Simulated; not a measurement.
All-electron atom: V4+ in [Ar] 3d1.

All-electron calculation, scalar-relativistic Kohn-Sham, PBEsol, spin-polarised, spherical densities, finite nucleus; open shells are filled with parallel spins first; Fermi nuclear charge, rms radius 3.6002 fm. Program: a radial shooting solver on a logarithmic mesh with Libxc functionals.

Energy parts (eV):
part                      energy
total                 -25699.606
kinetic                25938.262
electron-nucleus      -60152.886
Hartree                 9673.725
exchange-correlation   -1158.707

Orbitals (lengths in bohr, moments of r in powers of bohr; r(90%) holds 90 % of the orbital's charge):
| orbital | occ. | eigenvalue (eV) | <1/r> | r(90%) |
|---|---|---|---|---|
| 1s up | 1 | -5413.977 | 22.82 | 0.119 |
| 1s down | 1 | -5413.983 | 22.82 | 0.119 |
| 2s up | 1 | -659.1012 | 4.793 | 0.479 |
| 2s down | 1 | -658.5961 | 4.796 | 0.479 |
| 2p up | 3 | -559.8423 | 4.696 | 0.451 |
| 2p down | 3 | -559.4535 | 4.699 | 0.450 |
| 3s up | 1 | -123.6304 | 1.529 | 1.37 |
| 3s down | 1 | -122.3465 | 1.526 | 1.37 |
| 3p up | 3 | -96.8598 | 1.414 | 1.47 |
| 3p down | 3 | -95.5954 | 1.411 | 1.47 |
| 3d up | 1 | -55.7213 | 1.168 | 1.75 |
| 3d down | 0 | -54.4808 | 1.163 | 1.76 |
| 4s up | 0 | -39.0042 | 0.5881 | 3.30 |
| 4s down | 0 | -38.3148 | 0.5860 | 3.30 |
| 4p up | 0 | -32.0956 | 0.5294 | 3.67 |

The highest occupied level is 3d up at -55.721 eV. Spin moment in Bohr magnetons: 1.

Time and hardware: the run behind this took 0.14 s of wall time on one thread (processor not recorded).
